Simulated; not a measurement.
Values are calculated unless marked as measured or tabulated.
Species: the nobelium ion No52+. Configuration: [Kr] 4d10 4f4. Code: a radial shooting solver on a logarithmic mesh with Libxc functionals. Model: non-relativistic Kohn-Sham, PBE, spin-polarised, spherical densities, point nucleus; open shells are filled with parallel spins first (spin-orbit coupling, left out, can overturn this in heavy ions); relativity is left out, which matters for an element this heavy.

Radial electron density D(r) = 4 pi r^2 rho(r):

```
   r/bohr * D(r) (the largest magnitude, 193, reaches the edge; | marks zero)
  0.00156 |    *
 0.002015 |      *
 0.002603 |          *
 0.003362 |               *
 0.004343 |                    *
  0.00561 |                           *
 0.007247 |                                *
 0.009362 |                                    *
  0.01209 |                                     *
  0.01562 |                                   *
  0.02018 |                                   *
  0.02607 |                                       *
  0.03394 |                                                *
  0.04384 |                                                      *
  0.05664 |                                                   *
  0.07316 |                                               *
   0.0945 |                                                  *
   0.1221 |                                                  *
   0.1577 |                                    *
   0.2037 |                           *
   0.2631 |                              *
   0.3399 |                     *
   0.4391 |      *
   0.5672 |*
   0.7326 *
   0.9464 *
```

D(r) has 4 maxima, at r = 0.0112, 0.0460, 0.108, 0.263 bohr, and minima at 0.0186, 0.0755, 0.204 bohr, inside which lie 1.88, 11.62, 30.32 electrons.

Run time: the calculation behind this took 0.16 s of wall time on one thread (processor not recorded).
